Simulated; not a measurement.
Sg III, configuration [Rn] 5f14 6d3 7s1. Method: scalar-relativistic Kohn-Sham, LDA (Slater exchange, VWN5 correlation), spin-polarised, spherical densities, finite nucleus; open shells are filled with parallel spins first (spin-orbit coupling, left out, can overturn this in heavy ions); Fermi nuclear charge, rms radius 5.97 fm (estimated from 0.836 A^(1/3) + 0.57 fm); hard spherical wall at 5 bohr; computed with a radial shooting solver on a logarithmic mesh with Libxc functionals.

Radial electron density D(r) = 4 pi r^2 rho(r):

| r (bohr) | D(r) (e/bohr) | spin D(r) |
|---|---|---|
| 0.0005473 | 24.46 | 0.00102 |
| 0.0007358 | 34.55 | 0.00142 |
| 0.0009893 | 47.96 | 0.00194 |
| 0.00133 | 65.14 | 0.00255 |
| 0.001774 | 85.47 | 0.00321 |
| 0.002385 | 109.1 | 0.00383 |
| 0.003207 | 132.8 | 0.00418 |
| 0.004311 | 152.3 | 0.00396 |
| 0.00575 | 161.8 | 0.00292 |
| 0.007731 | 158.4 | 0.00103 |
| 0.01039 | 145.6 | -0.000891 |
| 0.01397 | 138.4 | -0.000912 |
| 0.01879 | 155.3 | 0.00329 |
| 0.02506 | 193.3 | 0.0123 |
| 0.03369 | 218.0 | 0.0267 |
| 0.04529 | 196.5 | 0.0514 |
| 0.0609 | 172.5 | 0.0875 |
| 0.08122 | 200.2 | 0.0895 |
| 0.1092 | 208.9 | 0.00972 |
| 0.1468 | 153.5 | 0.000966 |
| 0.1974 | 153.4 | 0.145 |
| 0.2633 | 154.9 | 0.0878 |
| 0.354 | 85.51 | 0.0508 |
| 0.4759 | 62.67 | 0.301 |
| 0.6398 | 58.32 | 0.158 |
| 0.8534 | 36.31 | 0.0866 |
| 1.147 | 20.05 | 0.878 |
| 1.543 | 9.674 | 1.99 |
| 2.074 | 3.882 | 2.18 |
| 2.766 | 1.454 | 1.27 |
| 3.719 | 0.3040 | 0.297 |

D(r) has 5 maxima, at r = 0.00618, 0.0340, 0.0976, 0.232, 0.537 bohr, and minima at 0.0135, 0.0604, 0.168, 0.457 bohr, inside which lie 1.79, 10.62, 30.27, 63.12 electrons.

The calculation behind this needed 0.34 s of wall time on one thread (processor not recorded).
